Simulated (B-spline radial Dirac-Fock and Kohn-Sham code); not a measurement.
Atomic SCF run for Po⁴⁺

ΔSCF core binding energies without Breit or QED terms, calculated with a radial finite-basis atomic code. Keys: rel is the Hamiltonian (dirac, or spin-free x2c and nr, where L3 and M5 stand for the whole 2p and 3d shells), method is hf or an exchange,correlation pair (spin-unpolarised, also for the hole states), nuc the nuclear model, radius_factor scales its radius, rmax is the box in bohr, h the logarithmic mesh step, order the B-spline order, points the quadrature points per cell, c_factor scales the speed of light, and damp, ndamp, maxit and tol steer the iteration. The run stops when the commutator error falls below 10·tol·max(1, Z/10), or the numerical noise floor, and the energy has settled to about 1e-8 Ha; the virial ratio is −V/T.

Input (task.json):

```json
{"items": [{"Z": 84, "q": 4, "cfg": [[1, 0, 2], [2, 0, 2], [2, 1, 6], [3, 0, 2], [3, 1, 6], [3, 2, 10], [4, 0, 2], [4, 1, 6], [4, 2, 10], [4, 3, 14], [5, 0, 2], [5, 1, 6], [5, 2, 10], [6, 0, 2]], "A": 209, "rrms": 5.5628, "do": "settings", "holes": ["K", "L3", "M5"],
  "settings": [{"rel": "dirac", "method": "hf", "nuc": "fermi", "radius_factor": 1.0, "rmax": 45.0, "h": 0.3, "order": 8, "points": 10, "c_factor": 1.0, "maxit": 51, "damp": 0.5, "ndamp": 3, "tol": 1e-14}]}]}
```

Command: `python xray2_run.py task.json out`

Ground-state iterations:

```
iter   energy (Ha)        error
   1   -22224.57528112  2.33e+00
   2   -22227.56639140  1.75e-01
   3   -22227.75500576  6.14e-02
   4   -22227.77647781  2.46e-02
   5   -22227.78047959  4.53e-03
   6   -22227.78071188  9.33e-04
   7   -22227.78071790  3.77e-04
   8   -22227.78071940  7.14e-05
   9   -22227.78071946  3.11e-06
  10   -22227.78071946  3.28e-07
  11   -22227.78071946  2.18e-08
```

The ground state converged in 11 iterations, with total energy -22227.78072 Ha, virial ratio 1.85258 and highest orbital energy -57.02 eV. ΔSCF binding energies: K (1s) 93682.8 eV, L3 (2p3/2) 13903.6 eV, M5 (3d5/2) 2735.5 eV.

One setting is outside the advised range (tolerance below the noise), but here it does no visible harm: the result matches the run with default settings.
